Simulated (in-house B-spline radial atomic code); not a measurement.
Checks on a self-consistent run for Cf V (Cf4+), [Kr] (4d3/2)4 (4d5/2)5 4f14 5s2 5p6 5d10 5f9 6s2 6p6. Computed with a B-spline radial code for spherical atoms: Dirac-Hartree-Fock, average of the jj configuration, Fermi nucleus of rms radius 5.84348 fm.

| orbital | q | ε (Eh) | <1/r> | <r²> | small-component weight |
| --- | --- | --- | --- | --- | --- |
| 1s1/2 | 2 | -5000.07020 | 137.731 | 0.000218055 | 0.14777 |
| 2s1/2 | 2 | -966.85528 | 35.3575 | 0.00317456 | 0.035308 |
| 2p1/2 | 2 | -933.66021 | 35.3202 | 0.002158 | 0.035492 |
| 2p3/2 | 4 | -739.88867 | 24.5195 | 0.00331239 | 0.02919 |
| 3s1/2 | 2 | -254.35248 | 12.7757 | 0.0205586 | 0.012252 |
| 3p1/2 | 2 | -239.20453 | 12.68 | 0.0183669 | 0.012215 |
| 3p3/2 | 4 | -193.36847 | 9.82398 | 0.0243657 | 0.010377 |
| 3d3/2 | 4 | -169.90952 | 9.70652 | 0.0181836 | 0.010231 |
| 3d5/2 | 6 | -160.97523 | 9.16162 | 0.019813 | 0.009771 |
| 4s1/2 | 2 | -70.69591 | 5.48185 | 0.093693 | 0.0045528 |
| 4p1/2 | 2 | -63.73471 | 5.37322 | 0.0927272 | 0.0044551 |
| 4p3/2 | 4 | -51.06639 | 4.42122 | 0.117666 | 0.0037928 |
| 4d3/2 | 4 | -40.13261 | 4.24427 | 0.114959 | 0.0035698 |
| 4d5/2 | 5 | -37.83916 | 4.04332 | 0.124168 | 0.0033881 |
| 4f5/2 | 6 | -23.27975 | 3.80312 | 0.111759 | 0.0030433 |
| 4f7/2 | 8 | -22.57066 | 3.73387 | 0.115314 | 0.0029776 |
| 5s1/2 | 2 | -18.20491 | 2.46457 | 0.387941 | 0.0015315 |
| 5p1/2 | 2 | -15.25280 | 2.35684 | 0.414754 | 0.0014366 |
| 5p3/2 | 4 | -12.02304 | 2.00236 | 0.523598 | 0.0011958 |
| 5d3/2 | 4 | -7.57850 | 1.78741 | 0.635413 | 0.00098773 |
| 5d5/2 | 6 | -7.06416 | 1.72821 | 0.680649 | 0.00095511 |
| 5f5/2 | 3.8571 | -2.22012 | 1.27316 | 1.24561 | 0.00054671 |
| 5f7/2 | 5.1429 | -2.14435 | 1.24182 | 1.30813 | 0.00052376 |
| 6s1/2 | 2 | -4.13592 | 1.04964 | 1.82995 | 0.00038757 |
| 6p1/2 | 2 | -3.12804 | 0.956843 | 2.16879 | 0.00033069 |
| 6p3/2 | 4 | -2.52127 | 0.806019 | 2.8649 | 0.00024812 |

Electron-electron repulsion V_ee = 11480.3677 hartree.

Question: What total energy follows from the eigenvalues?

Answer: The eigenvalues count the repulsion twice, so E = Σqε - V_ee = -21541.811 - 11480.368 = -33022.179 hartree; the run printed -33022.179.

Question: Does the Dirac virial theorem hold?

Answer: For a point nucleus E = -2c²Σq·w, with w the small-component weight. Here Σq·w = 0.87802 and c = 137.0360, so the ratio E/(-2c²Σq·w) is 1.001390; the finite nucleus accounts for the departure from 1.

Question: What diamagnetic shielding (Lamb formula) and susceptibility (Langevin formula) do the radii give?

Answer: σ = (α²/3)Σq<1/r> = 881.883/(3·137.036²) = 15654 ppm, and χ = -0.79199×10⁻⁶·Σq<r²> = -35.82×10⁻⁶ cm³/mol with Σq<r²> = 45.223 bohr². Both are non-relativistic formulas without the paramagnetism of open shells; for so heavy an element the full relativistic shielding is larger by tens of per cent and can be twice as large.

The calculation behind this took 1.7 s of wall time on one thread (processor not recorded).
